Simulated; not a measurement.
A nudged elastic band was laid between two geometries of ClH₃Sn (5 atoms, charge 0, multiplicity 1).

All numbers below come from an electronic-structure code, RKS r2SCANh/def2-SVP.

- movable images: 7
- climbing image: yes
- spring: 5.0 eV/Å²
- optimiser: quadratic models (default)
- start path: through a guess of the saddle point
- force threshold: 0.03 eV/Å
- iteration limit: 60
- end points: relaxed

First end point:

```xyz
5
Properties=species:S:1:pos:R:3
Sn 0.325 0.000 0.071
Cl 0.727 0.000 2.396
H 1.860 0.000 -0.668
H -0.560 1.417 -0.266
H -0.560 -1.417 -0.266
```

Last end point:

```xyz
5
Properties=species:S:1:pos:R:3
Sn -0.187 0.000 -0.921
Cl 1.513 0.000 1.456
H 2.653 0.000 0.856
H -1.093 1.260 -0.061
H -1.093 -1.260 -0.061
```

Task: Which bonds break or form, and what moves?

Result: Bonds broken: Sn1–H3. Bonds formed: Cl2–H3.

Task: Give the energies along the band, and the barrier.

Result: The run converged. The highest image is number 4 of 0 to 8, 45.3 kcal/mol above the first end and 12.3 kcal/mol above the last; the last end lies 33.0 kcal/mol above the first. A vibrational analysis at the climbing image gives one clearly imaginary mode, 915i cm⁻¹: a first-order saddle point. The orbitals stay closed-shell, which can raise the energy where a bond breaks towards radicals; this wasn't checked here.

| image | path coordinate (Å) | energy (kcal/mol) | Sn1–H3 (Å) | Cl2–H3 (Å) |
| --- | --- | --- | --- | --- |
| 0 | 0.00 | 0.0 | 1.70 | 3.27 |
| 1 | 0.37 | 3.5 | 1.69 | 2.91 |
| 2 | 0.74 | 15.6 | 1.68 | 2.49 |
| 3 | 1.11 | 35.1 | 1.69 | 2.09 |
| 4 | 1.49 | 45.3 | 1.81 | 1.69 |
| 5 | 1.84 | 39.2 | 2.10 | 1.38 |
| 6 | 2.19 | 36.0 | 2.53 | 1.30 |
| 7 | 2.55 | 34.0 | 2.94 | 1.29 |
| 8 | 2.90 | 33.0 | 3.35 | 1.29 |

Task: What is the geometry of the highest image?

Result: 
```xyz
5
Properties=species:S:1:pos:R:3
Sn 0.252 0.000 -0.456
Cl 1.307 0.000 2.007
H 1.844 0.000 0.402
H -0.805 1.361 -0.342
H -0.805 -1.361 -0.342
```

Task: What are the harmonic wavenumbers there?

Result: 915i, 254, 410, 549, 589, 790, 1550, 1869, 1886 cm⁻¹.

The band took 9 iterations and of the order of 100 core-seconds.

The run took 100 s on 1 thread of Intel(R) Xeon(R) 6975P-C (Granite Rapids), on a shared host, peak memory 0.15 GiB.
